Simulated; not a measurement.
Consider the formal exchange of groups at a Ge–C bond: `C[O][GeH]([F])[C]#N` + `CC(C)S` → `C[O][GeH]([F])[SH]` + `CC(C)C#N`.

Calculated with an electronic-structure code (gas phase, PBE0-D4/def2-TZVP geometries, no zero-point term in ΔE). CCSD(T)/CBS is the MP2 limit (def2-TZVPP, def2-QZVPP) plus CCSD(T) − MP2 in def2-TZVPP, frozen cores. Functionals use def2-TZVPP. For Ge outer-core shells are correlated without core-valence functions, which leaves a few kJ/mol of doubt a bond. Scalar relativity is left out up to krypton. Each species was taken in one conformer, which may not be the lowest.

| species | r2SCAN-D4 energy (Eh) |
| --- | --- |
| `C[O][GeH]([F])[C]#N` | -2385.44180 |
| `CC(C)S` | -517.28390 |
| `C[O][GeH]([F])[SH]` | -2691.42935 |
| `CC(C)C#N` | -211.33181 |

(1) Work out ΔE.

Largest T1 diagnostic among the species: 0.013.

Answers

(1) ΔE = (-2691.42935) + (-211.33181) − (-2385.44180) − (-517.28390) = -0.03546 Eh = -22.3 kcal/mol. CCSD(T)/CBS gives -19.6 kcal/mol.

In def2-TZVPP, CCSD(T) changes the Hartree–Fock value by +1.9 kcal/mol (the triples alone add +0.2 kcal/mol) and MP2 changes it by +1.6 kcal/mol.

Wall times of runs on species here (10 to 12 atoms): PBE0-D4/def2-TZVPP single point (4 runs), 1.8 to 7 s each on 2 to 4 threads; PBE0-D4/def2-TZVP vibrational analysis (3 runs), 93 s to 2.8 min each on 4 threads. They ran on various AMD EPYC and Intel Xeon processors (where recorded). Some hosts were shared with other jobs. The program was a development build.
